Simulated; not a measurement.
Results of a calculation; reference values are marked as such.
All-electron atom: La III in [Xe] 5d1. Level of theory: Dirac Kohn-Sham, LDA (Slater exchange, Perdew-Wang correlation), spin-unpolarised, spherical densities, finite nucleus; open shells are shared between the two j in proportion to 2j + 1; Fermi nuclear charge, rms radius 4.855 fm (a radial shooting solver on a logarithmic mesh with Libxc functionals).

Spin-orbit splittings of the eigenvalues, e(l+1/2) - e(l-1/2), with zeta = 2 splitting/(2l+1) and mean radii in bohr:

| shell | occ. | splitting (eV) | zeta (eV) | <r> j=l-1/2 | <r> j=l+1/2 |
|---|---|---|---|---|---|
| 2p | 6 | 412.6 | 275.1 | 0.08994 | 0.09604 |
| 3p | 6 | 80.37 | 53.58 | 0.2749 | 0.2870 |
| 3d | 10 | 17.21 | 6.886 | 0.2579 | 0.2617 |
| 4p | 6 | 17.23 | 11.49 | 0.6748 | 0.7021 |
| 4d | 10 | 2.989 | 1.196 | 0.7624 | 0.7722 |
| 5p | 6 | 2.600 | 1.733 | 1.735 | 1.813 |
| 5d | 1 | 0.2463 | 0.09853 | 2.564 | 2.599 |

The run behind this took 0.15 s (wall time) on one thread (processor not recorded).
